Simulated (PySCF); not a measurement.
PySCF input (BP86/def2-TZVPD):

```python
from pyscf import gto, scf, dft

mol = gto.M(
    atom='''
    Rb   -0.00000000   -0.00000000   -0.95163916
    Cl    0.00000000    0.00000000    2.07121463
    ''',
    basis='def2-tzvpd',
    ecp='def2-tzvp',
    charge=-1,
    spin=1,
    symmetry='C2v',
    verbose=4,
)

mf = dft.UKS(mol, xc='bp86').density_fit(auxbasis='def2-universal-jkfit')
mf.grids.level = 3
mf.conv_tol = 1e-9
mf.max_cycle = 100
mf.max_memory = 1500
mf.kernel()
if not mf.converged:
    mf = mf.newton()
    mf.kernel(mf.make_rdm1())
mf.analyze()
```

Output:

```
ECP def2-tzvp not found for  Cl
PySCF version 2.14.0

[INPUT] verbose = 4
[INPUT] num. atoms = 2
[INPUT] num. electrons = 27
[INPUT] charge = -1
[INPUT] spin (= nelec alpha-beta = 2S) = 1
[INPUT] symmetry C2v subgroup None
[INPUT] Mole.unit = angstrom
[INPUT] Symbol           X                Y                Z      unit          X                Y                Z       unit  Magmom
[INPUT]  1 Rb     0.000000000000   0.000000000000  -0.951639160000 AA    0.000000000000   0.000000000000  -1.798337381811 Bohr   0.0
[INPUT]  2 Cl     0.000000000000   0.000000000000   2.071214630000 AA    0.000000000000   0.000000000000   3.914028395892 Bohr   0.0

nuclear repulsion = 26.7839991264546
point group symmetry = Coov, use subgroup C2v
symmetry origin: [ 0.00000000e+00  0.00000000e+00 -7.34893509e-09]
symmetry axis x: [1. 0. 0.]
symmetry axis y: [0. 1. 0.]
symmetry axis z: [0. 0. 1.]
num. orbitals of irrep A1 = 36
num. orbitals of irrep A2 = 7
num. orbitals of irrep B1 = 18
num. orbitals of irrep B2 = 18
number of shells = 29
number of NR pGTOs = 115
number of NR cGTOs = 79
basis = def2-tzvpd
ecp = def2-tzvp

******** <class 'pyscf.df.df_jk.DFSymAdaptedUKS'> ********
method = DFSymAdaptedUKS
initial guess = minao
damping factor = 0
level_shift factor = 0
DIIS = <class 'pyscf.scf.diis.CDIIS'>
diis_start_cycle = 1
diis_space = 8
diis_damp = 0
SCF conv_tol = 1e-09
SCF conv_tol_grad = None
SCF max_cycles = 100
direct_scf = False
number electrons alpha = 14  beta = 13
XC library pyscf.dft.libxc version 7.1.2
    S. Lehtola, C. Steigemann, M. J. T. Oliveira, and M. A. L. Marques,  SoftwareX 7, 1–5 (2018)
XC functionals = bp86
    A. D. Becke,  Phys. Rev. A 38, 3098 (1988)
    J. P. Perdew,  Phys. Rev. B 33, 8822 (1986)
    J. P. Perdew,  Phys. Rev. B 34, 7406–7406 (1986)
radial grids:
    Treutler-Ahlrichs [JCP 102, 346 (1995); DOI:10.1063/1.469408] (M4) radial grids

becke partition: Becke, JCP 88, 2547 (1988); DOI:10.1063/1.454033
pruning grids: <function nwchem_prune>
grids dens level: 3
symmetrized grids: C2v
atomic radii adjust function: <function treutler_atomic_radii_adjust>
small_rho_cutoff = 0
Freeze 0 electrons in irreps []
[...]
beta  HOMO (B1) = -0.0598540637161928  LUMO (A1) = 0.0455973675884083
  HOMO = 0.0251968399198  LUMO = 0.0455973675884  gap/eV = 0.55513
Extra cycle  E= -484.493496482342  delta_E= -5.85e-12  |g|= 5.73e-07  |ddm|= 1.29e-05
converged SCF energy = -484.493496482342  <S^2> = 0.75007223  2S+1 = 2.0000722
**** SCF Summaries ****
Total Energy =                        -484.493496482342380
Nuclear Repulsion Energy =              26.783999126454610
One-electron Energy =                 -734.349368667068575
Two-electron Energy =                  223.071873058271592
Two-electron Coulomb Energy =          255.298195877285679
DFT Exchange-Correlation Energy =      -32.226322819014079
HOMO-LUMO gap [eV] =                     0.555126633402949
Wave-function symmetry = A1
alpha occupancy for each irrep:     A1   A2   B1   B2
                                     8    0    3    3
beta  occupancy for each irrep:     A1   A2   B1   B2
                                     7    0    3    3
**** MO energy ****
alpha MO #1 (A1 #1), energy= -100.462989415888 occ= 1
alpha MO #2 (A1 #2), energy= -8.92747413097949 occ= 1
alpha MO #3 (A1 #3), energy= -6.74371791453162 occ= 1
alpha MO #4 (B1 #1), energy= -6.74355035951936 occ= 1
alpha MO #5 (B2 #1), energy= -6.74355035951936 occ= 1
alpha MO #6 (A1 #4), energy= -1.0489950734375 occ= 1
alpha MO #7 (A1 #5), energy= -0.486894817504577 occ= 1
alpha MO #8 (B1 #2), energy= -0.454093027525241 occ= 1
alpha MO #9 (B2 #2), energy= -0.454093027525241 occ= 1
alpha MO #10 (A1 #6), energy= -0.441285157269661 occ= 1
alpha MO #11 (A1 #7), energy= -0.0663796679079596 occ= 1
alpha MO #12 (B1 #3), energy= -0.0599922333346736 occ= 1
alpha MO #13 (B2 #3), energy= -0.0599922333346736 occ= 1
alpha MO #14 (A1 #8), energy= 0.0251968399197722 occ= 1
alpha MO #15 (B1 #4), energy= 0.0576634182451858 occ= 0
alpha MO #16 (B2 #4), energy= 0.0576634182451858 occ= 0
alpha MO #17 (A1 #9), energy= 0.0690141196031279 occ= 0
alpha MO #18 (A1 #10), energy= 0.0822097575534194 occ= 0
alpha MO #19 (A2 #1), energy= 0.0822101882810847 occ= 0
alpha MO #20 (B1 #5), energy= 0.092686983739009 occ= 0
alpha MO #21 (B2 #5), energy= 0.0926869837390072 occ= 0
alpha MO #22 (A1 #11), energy= 0.0942227045534858 occ= 0
alpha MO #23 (A1 #12), energy= 0.109742714648514 occ= 0
alpha MO #24 (B1 #6), energy= 0.137375579171477 occ= 0
alpha MO #25 (B2 #6), energy= 0.137375579171481 occ= 0
alpha MO #26 (A1 #13), energy= 0.142427380256434 occ= 0
alpha MO #27 (A1 #14), energy= 0.150679129708343 occ= 0
alpha MO #28 (A2 #2), energy= 0.150679911760078 occ= 0
alpha MO #29 (B1 #7), energy= 0.178638790990878 occ= 0
alpha MO #30 (B2 #7), energy= 0.178638790990879 occ= 0
alpha MO #31 (A1 #15), energy= 0.187219815518755 occ= 0
alpha MO #32 (B1 #8), energy= 0.205000818592133 occ= 0
alpha MO #33 (B2 #8), energy= 0.205000818592126 occ= 0
alpha MO #34 (A1 #16), energy= 0.219986761370036 occ= 0
alpha MO #35 (A1 #17), energy= 0.333166356513753 occ= 0
alpha MO #36 (A2 #3), energy= 0.333166775523816 occ= 0
alpha MO #37 (A1 #18), energy= 0.335610108154271 occ= 0
alpha MO #38 (B1 #9), energy= 0.348474753125096 occ= 0
alpha MO #39 (B2 #9), energy= 0.348474753125096 occ= 0
alpha MO #40 (A1 #19), energy= 0.359149430096978 occ= 0
alpha MO #41 (A1 #20), energy= 0.420492170480479 occ= 0
alpha MO #42 (A2 #4), energy= 0.420492185655221 occ= 0
alpha MO #43 (B1 #10), energy= 0.457579935354225 occ= 0
alpha MO #44 (B2 #10), energy= 0.457579935354223 occ= 0
alpha MO #45 (A1 #21), energy= 0.472296606376354 occ= 0
alpha MO #46 (B1 #11), energy= 0.62915980706374 occ= 0
alpha MO #47 (B2 #11), energy= 0.629159807063751 occ= 0
alpha MO #48 (A1 #22), energy= 0.629954050580288 occ= 0
alpha MO #49 (B1 #12), energy= 0.652400054169991 occ= 0
alpha MO #50 (B2 #12), energy= 0.652400054170005 occ= 0
alpha MO #51 (A1 #23), energy= 0.705642151344392 occ= 0
alpha MO #52 (A2 #5), energy= 0.756412918824044 occ= 0
alpha MO #53 (A1 #24), energy= 0.756421323786952 occ= 0
alpha MO #54 (B1 #13), energy= 0.792308083178597 occ= 0
alpha MO #55 (B2 #13), energy= 0.792308083178593 occ= 0
alpha MO #56 (A1 #25), energy= 0.805231666746344 occ= 0
alpha MO #57 (A1 #26), energy= 0.964437795823692 occ= 0
alpha MO #58 (A1 #27), energy= 1.15041153631309 occ= 0
alpha MO #59 (A2 #6), energy= 2.04304980630758 occ= 0
alpha MO #60 (A1 #28), energy= 2.04311283240116 occ= 0
alpha MO #61 (B1 #14), energy= 2.07407085721864 occ= 0
alpha MO #62 (B2 #14), energy= 2.07407085721864 occ= 0
alpha MO #63 (A1 #29), energy= 2.08973540669821 occ= 0
alpha MO #64 (A2 #7), energy= 2.23375077852547 occ= 0
alpha MO #65 (A1 #30), energy= 2.23375911661168 occ= 0
alpha MO #66 (B1 #15), energy= 2.23551602566801 occ= 0
alpha MO #67 (B2 #15), energy= 2.23551602566801 occ= 0
alpha MO #68 (B1 #16), energy= 2.23713933766851 occ= 0
alpha MO #69 (B2 #16), energy= 2.23713933766851 occ= 0
alpha MO #70 (A1 #31), energy= 2.26589433579958 occ= 0
alpha MO #71 (B1 #17), energy= 2.44486573722775 occ= 0
alpha MO #72 (B2 #17), energy= 2.44486573722777 occ= 0
alpha MO #73 (A1 #32), energy= 2.54147503999685 occ= 0
alpha MO #74 (B1 #18), energy= 10.8047103617476 occ= 0
alpha MO #75 (B2 #18), energy= 10.8047103617476 occ= 0
alpha MO #76 (A1 #33), energy= 10.8756088726078 occ= 0
alpha MO #77 (A1 #34), energy= 13.0142738494945 occ= 0
alpha MO #78 (A1 #35), energy= 24.8129099045062 occ= 0
alpha MO #79 (A1 #36), energy= 39.6950435058293 occ= 0
beta  MO #1 (A1 #1), energy= -100.462911704821 occ= 1
beta  MO #2 (A1 #2), energy= -8.92740190699987 occ= 1
beta  MO #3 (A1 #3), energy= -6.74353926796468 occ= 1
beta  MO #4 (B1 #1), energy= -6.74349384118361 occ= 1
beta  MO #5 (B2 #1), energy= -6.74349384118361 occ= 1
beta  MO #6 (A1 #4), energy= -1.0481383112914 occ= 1
beta  MO #7 (A1 #5), energy= -0.486414082641552 occ= 1
beta  MO #8 (B1 #2), energy= -0.452753199266029 occ= 1
beta  MO #9 (B2 #2), energy= -0.452753199266025 occ= 1
beta  MO #10 (A1 #6), energy= -0.440000425283031 occ= 1
beta  MO #11 (A1 #7), energy= -0.0656446628990537 occ= 1
beta  MO #12 (B1 #3), energy= -0.0598540637161928 occ= 1
beta  MO #13 (B2 #3), energy= -0.0598540637161928 occ= 1
beta  MO #14 (A1 #8), energy= 0.0455973675884083 occ= 0
beta  MO #15 (B1 #4), energy= 0.0744821306978736 occ= 0
beta  MO #16 (B2 #4), energy= 0.0744821306978718 occ= 0
beta  MO #17 (A1 #9), energy= 0.0815266230910213 occ= 0
beta  MO #18 (A1 #10), energy= 0.089576600963695 occ= 0
beta  MO #19 (A2 #1), energy= 0.0896204747041896 occ= 0
beta  MO #20 (B1 #5), energy= 0.0953568190707781 occ= 0
beta  MO #21 (B2 #5), energy= 0.0953568190707799 occ= 0
beta  MO #22 (A1 #11), energy= 0.102326554796535 occ= 0
beta  MO #23 (A1 #12), energy= 0.11606418425458 occ= 0
[...]
```
